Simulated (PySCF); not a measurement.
C2H3F3O2S.
Geometry (GFN2-xTB, Å), atoms numbered from 1 in this order:
```
atom  x, y, z in Å
C1    -1.307   -0.345   -0.578
S2    -0.102   -0.414    0.757
O3    -0.572    0.301    1.897
O4     0.399   -1.738    0.916
C5     1.303    0.614    0.012
F6     2.334    0.715    0.831
F7     0.851    1.834   -0.276
F8     1.703    0.050   -1.128
H9    -1.566    0.693   -0.743
H10   -2.176   -0.908   -0.259
H11   -0.862   -0.799   -1.454
```

The calculation used TDDFT CAM-B3LYP/def2-SVPD, vertical, gas phase, core orbitals frozen in the response (PySCF 2.14.0, density-fitted response routines).

Question: List the vertical singlet excitations with oscillator strengths and describe the spectrum.

Answer: 

```
state  E (eV)  λ (nm)       f  symmetry  main configurations (H = HOMO, L = LUMO)
   S1    7.99   155.1   0.014        A′        H→L+1 (54%), H→L (23%), H→L+2 (9%)
   S2    8.39   147.8  0.0099        A″                H-1→L+1 (53%), H-1→L (21%)
   S3    8.80   140.8   0.132        A′                    H→L (68%), H→L+1 (25%)
   S4    8.92   139.0  0.0000         –   H-2→L+1 (22%), H-2→L (14%), H-1→L (12%)
   S5    8.95   138.6   0.011        A″  H-1→L (30%), H-2→L+1 (25%), H-1→L+2 (9%)
   S6    9.06   136.8  0.0068        A″   H→L+7 (38%), H→L+3 (30%), H-2→L+1 (12%)
   S7    9.11   136.1   0.027        A′   H-3→L+1 (31%), H→L+2 (20%), H→L+6 (14%)
   S8    9.29   133.4   0.075        A′   H-3→L (20%), H→L+2 (20%), H-3→L+1 (19%)
```

Triplets (Tamm–Dancoff): T1 7.26 eV, H→L+1 (66%), H→L+4 (13%); T2 7.94 eV, H-1→L+1 (45%), H-1→L (22%), H-1→L+5 (11%); T3 8.03 eV, H→L (27%), H→L+2 (23%), H→L+6 (12%).

The lowest singlet lies at 7.99 eV (155 nm, vacuum ultraviolet) and is weak; its leading configuration is HOMO→LUMO+1 (54%). The most intense listed level is S3 at 8.80 eV (141 nm, f = 0.132), 0.81 eV above S1. Löwdin shares by element: HOMO oxygen 47%, sulfur 13%, carbon 12% or more (atoms not listed hold the other 27%); LUMO sulfur 31%, hydrogen 19% or more, carbon 15% or more (atoms not listed hold the other 35%). Of the 8 states listed, 5 reach f = 0.01 and 1 stays under 0.0005. The listed states span 1.30 eV, and the widest gap between neighbours is 0.42 eV (S2 to S3). Weighted by f, the mean energy of these states is 8.92 eV. Symmetry labels in Cs follow from the direction of the transition dipole and are given only for states with f of 0.002 or more. The window holds the lowest 8 singlets.

The run took 35 s on an Arm Neoverse V2 with one thread, on a shared host.
